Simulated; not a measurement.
Reactions of CH5BOSe, SMILES `CB(O)[SeH]`.

Gas-phase electronic energies from the program, PBE0-D4/def2-TZVP geometries. CCSD(T)/CBS is the MP2 limit (def2-TZVPP, def2-QZVPP) plus CCSD(T) − MP2 in def2-TZVPP, frozen cores. This one scheme is used for every species. DFT in def2-TZVPP. No spin–orbit coupling; open shells (•) take unrestricted orbitals. def2 core potentials past Kr. For Ga, Ge, In, Se outer-core shells are correlated without core-valence functions, which leaves a few kJ/mol of doubt a bond. Scalar relativity is left out up to krypton. One conformer a species, not always the lowest.

```csv
reaction,CCSD(T)/CBS(def2) (eV)
`CB(O)[SeH]` + `CC(=O)[SiH2]N` → `N[SiH2]C(=O)[SeH]` + `CB(C)O`,?
`CB(O)[SeH]` + `F[SiH2]F` → `F[SiH](F)[SeH]` + `CBO`,0.02
`CB(O)[SeH]` + CH₃NH₂ → `NCB(O)[SeH]` + CH₄,0.07
`CB(O)[SeH]` → `C[B][SeH]`• + `[OH]`•,?
`CB(O)[SeH]` + `NBF` → `NB(F)[SeH]` + `CBO`,0.18
`CB(O)[SeH]` + `C=C(N)CN` → `C=C(N)B(C)O` + `NC[SeH]`,0.87
`CB(O)[SeH]` + `C=CCN` → `C=CC(N)[SeH]` + `CBO`,0.95
`CB(O)[SeH]` + H–F → `CB(O)F` + H₂Se,-0.88
`CB(O)[SeH]` + `[Cl][GaH][GeH3]` → `C[B]([GeH3])[SeH]` + `[OH][GaH][Cl]`,?
`CB(O)[SeH]` + `[F][In]([Cl])[Cl]` → `CB(O)F` + `[Cl][In]([Cl])[SeH]`,-1.63
```

(1) Fill in the missing values. (An estimate is asked.)

Largest T1 diagnostic: 0.014, for `[F][In]([Cl])[Cl]`.

## Answers

(1) The calculation gave: `CB(O)[SeH]` + `CC(=O)[SiH2]N` → `N[SiH2]C(=O)[SeH]` + `CB(C)O`: +0.34 eV; `CB(O)[SeH]` → `C[B][SeH]`• + `[OH]`•: +6.47 eV; `CB(O)[SeH]` + `[Cl][GaH][GeH3]` → `C[B]([GeH3])[SeH]` + `[OH][GaH][Cl]`: +0.93 eV.

Wall-clock times of runs on species here (2 to 14 atoms): PBE0-D4/def2-TZVPP single point (27 runs), 0.15 to 6.5 s each on 2 to 4 threads; CCSD(T)/def2-TZVPP single point (27 runs), 0.25 s to 18 min each on 2 to 4 threads, plus one NVIDIA H100 GPU for one of the runs. They ran on various AMD EPYC, Arm Neoverse and Intel Xeon processors (where recorded). Some hosts and some GPUs were shared with other jobs. The program was a development build.
